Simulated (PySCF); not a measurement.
Someone meant to run BHANDHLYP/cc-pVDZ (PySCF) on F₂Ge, charge -1, doublet, at a GFN2-xTB geometry (a state made from the parent by changing its charge; the spin is typed, not shown lowest) (in this run its highest filled SCF level lies above zero, so its values depend strongly on the basis, on diffuse functions most of all).

Input for PySCF:
```python
from pyscf import gto, scf, dft

mol = gto.Mole()
mol.atom = '''
    Ge    0.043211   -0.029293    0.400742
    F     0.815263    1.593295   -0.695966
    F    -0.968903   -1.489144   -0.728895
'''
mol.basis = 'cc-pvdz'
mol.charge = -1
mol.spin = 1
mol.verbose = 4
mol.build()

mf = dft.UKS(mol)
mf.xc = '0.5*HF + 0.5*B88 + LYP'
mf.kernel()
```

It wrote (shortened):

```
[INPUT] Mole.unit = angstrom
[INPUT] Symbol           X                Y                Z      unit          X                Y                Z       unit  Magmom
[INPUT]  1 Ge     0.043211000000  -0.029293000000   0.400742000000 AA    0.081656955569  -0.055355747367   0.757292626610 Bohr   0.0
[INPUT]  2 F      0.815263000000   1.593295000000  -0.695966000000 AA    1.540623789491   3.010891185639  -1.315185132009 Bohr   0.0
[INPUT]  3 F     -0.968903000000  -1.489144000000  -0.728895000000 AA   -1.830961311269  -2.814074320039  -1.377411923565 Bohr   0.0

nuclear repulsion = 156.825726108201
number of shells = 16
number of NR pGTOs = 129
number of NR cGTOs = 55
basis = cc-pvdz
ecp = {}

******** <class 'pyscf.dft.uks.UKS'> ********
method = UKS
initial guess = minao
damping factor = 0
level_shift factor = 0
DIIS = <class 'pyscf.scf.diis.CDIIS'>
diis_start_cycle = 1
diis_space = 8
diis_damp = 0
SCF conv_tol = 1e-09
SCF conv_tol_grad = None
SCF max_cycles = 50
direct_scf = True
direct_scf_tol = 1e-13
number electrons alpha = 26  beta = 25
XC library pyscf.dft.libxc version 7.1.2
    S. Lehtola, C. Steigemann, M. J. T. Oliveira, and M. A. L. Marques,  SoftwareX 7, 1–5 (2018)
XC functionals = 0.5*HF + 0.5*B88 + LYP
Traceback (most recent call last):
  File "input.py", line 17, in <module>
  File "<string>", line 2, in kernel
  File "site-packages/pyscf/scf/hf.py", line 2089, in scf
  File "site-packages/pyscf/dft/uks.py", line 184, in dump_flags
  File "site-packages/pyscf/dft/rks.py", line 367, in dump_flags
  File "site-packages/pyscf/dft/libxc.py", line 301, in xc_reference
  File "site-packages/pyscf/dft/libxc.py", line 1435, in _get_xc
  File "site-packages/pyscf/dft/libxc.py", line 1426, in _get_system_xc
  File "site-packages/pyscf/dft/libxc.py", line 1279, in __init__
  File "site-packages/pyscf/dft/libxc.py", line 686, in parse_xc
  File "site-packages/pyscf/dft/libxc.py", line 637, in parse_token
KeyError: "LibXCFunctional: name 'LYP' not found."
```

Diagnose this run.

The text has no comma between exchange and correlation. The program stops before any SCF cycle: `KeyError: "LibXCFunctional: name 'LYP' not found."`. Mend: '0.5*HF + 0.5*B88, LYP'.
```diff
 mf = dft.UKS(mol)
-mf.xc = '0.5*HF + 0.5*B88 + LYP'
+mf.xc = 'bhandhlyp'
 mf.kernel()
```
The mended run converges to -2276.61661 Eh.
